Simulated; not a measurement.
Results of a calculation; reference values are marked as such.
Ionisation ladder of fermium, from Fm22+ to Fm43+. Each ion is in the ground configuration listed by NIST, and IE = E(next ion) - E(this ion). Level of theory: Dirac Kohn-Sham, PBE, spin-unpolarised, spherical densities, point nucleus; open shells are shared between the two j in proportion to 2j + 1 (a radial shooting solver on a logarithmic mesh with Libxc functionals).

species           configuration  IE, Delta-SCF (eV)  -e(HOMO) (eV)   HOMO
Fm22+            [Xe] 4f14 5d10              624.02         600.77  5d5/2
Fm23+             [Xe] 4f14 5d9                   ?         633.34  5d5/2
Fm24+             [Xe] 4f14 5d8              690.26         666.30  5d5/2
Fm25+             [Xe] 4f14 5d7              723.96         699.65  5d5/2
Fm26+             [Xe] 4f14 5d6              758.03         733.37  5d5/2
Fm27+             [Xe] 4f14 5d5                   ?         767.47  5d5/2
Fm28+             [Xe] 4f14 5d4              827.26         801.92  5d5/2
Fm29+             [Xe] 4f14 5d3                   ?         836.72  5d5/2
Fm30+             [Xe] 4f14 5d2              897.86         871.85  5d5/2
Fm31+             [Xe] 4f14 5d1              933.64         907.31  5d5/2
Fm32+                 [Xe] 4f14              1151.4         1091.8  5p3/2
Fm33+    [Kr] 4d10 4f14 5s2 5p5                   ?         1130.3  5p3/2
Fm34+    [Kr] 4d10 4f14 5s2 5p4              1230.2         1169.1  5p3/2
Fm35+    [Kr] 4d10 4f14 5s2 5p3              1270.0         1208.1  5p3/2
Fm36+    [Kr] 4d10 4f14 5s2 5p2              1310.0         1247.4  5p3/2
Fm37+    [Kr] 4d10 4f14 5s2 5p1              1350.3         1286.9  5p3/2
Fm38+        [Kr] 4d10 4f14 5s2              1565.7         1543.7  5s1/2
Fm39+        [Kr] 4d10 4f14 5s1              1609.8         1587.7  5s1/2
Fm40+            [Kr] 4d10 4f14              1916.5         1870.4  4f7/2
Fm41+            [Kr] 4d10 4f13              1991.9         1945.1  4f7/2
Fm42+            [Kr] 4d10 4f12              2068.3         2020.8  4f7/2
Fm43+            [Kr] 4d10 4f11              2145.9         2097.6  4f7/2

Estimate the withheld Delta-SCF values.

Answer. Fm23+: 656.95 eV (NIST 647); Fm27+: 792.47 eV (NIST 782); Fm29+: 862.39 eV (NIST 871); Fm33+: 1190.7 eV (NIST 1150).

Beside tabulated values, note that spin-unpolarised runs miss the spin-polarisation part of the exchange energy of open shells.

Cost: 23 timed runs behind this took 0.14 to 0.19 s of wall time each (median 0.16 s), on one thread (processor not recorded).
